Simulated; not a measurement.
Calculated with an electronic-structure code (gas phase, PBE0-D4/def2-TZVP geometries, no zero-point term in ΔE). CBS: MP2 limit from def2 TZ/QZ plus the TZ coupled-cluster correction, frozen cores. This one scheme is used for every species. Functionals use def2-TZVPP. Each species was taken in one conformer, which may not be the lowest.

Reaction (substitution at a C–B bond): `BCCO` + `N[SiH3]` → `OCCN[SiH3]` + BH₃

| species | B2PLYP energy (Eh) |
| --- | --- |
| `BCCO` | -180.38061 |
| `N[SiH3]` | -347.13338 |
| `OCCN[SiH3]` | -500.90439 |
| BH₃ | -26.58094 |

Question: Work out ΔE.

Answer: ΔE = (-500.90439) + (-26.58094) − (-180.38061) − (-347.13338) = 0.02866 Eh = +75.2 kJ/mol. CCSD(T)/CBS gives +74.2 kJ/mol.

Largest T1 diagnostic among the species: 0.010.

Leaving LDA and LC-ωPBE aside and taking each functional with its dispersion term where it has one, the values, not all of them listed here, spread over 11.7 kJ/mol, from BHLYP-D4 to B97M-V. At CCSD(T), def2-SVP lies −17.8 kJ/mol from the extrapolated value and def2-TZVPP −3.3 kJ/mol. From BLYP to BHLYP (50 % exact exchange), in def2-TZVPP and without D4, ΔE moves by −4.4 kJ/mol.

Wall times of runs on species here (4 to 14 atoms): PBE0-D4/def2-TZVPP single point (4 runs), 0.45 to 4 s each; PBE0-D4/def2-TZVP vibrational analysis (4 runs), 3.5 s to 3.7 min each. They ran on 2 to 4 threads of various Arm Neoverse and Intel Xeon processors (where recorded). Some hosts were shared, so the times are rough. The program was a development build.
